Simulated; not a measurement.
thulium atom (Tm), doublet (core potentials on Tm).

The program was given this input:
Input:
```yaml
crystal:
  periodic: [false, false, false]
  atoms:
    - {symbol: Tm, position_ang: [0.00000000, 0.00000000, 0.00000000]}
basis:
  gaussian:
    orbitals: def2-SV_P_.json
hamiltonian:
  xc: pbe
  dispersion: d4
magnetization: {spin_polarized: true, initial_magnetization: 1}
```
The basis file holds def2-SV(P) in the JSON format of the Basis Set Exchange.

Q: What <S^2> does PBE-D4/def2-SV(P) run with an electronic-structure code give?

A: 0.751

Q: What is the computed number of basis functions (PBE-D4/def2-SV(P))?

A: 72

Q: What is the computed total energy (PBE-D4/def2-SV(P))?

A: -1085.8772 Eh

Q: Roughly what does it cost on one core?

A: around 18 core-seconds (rough).
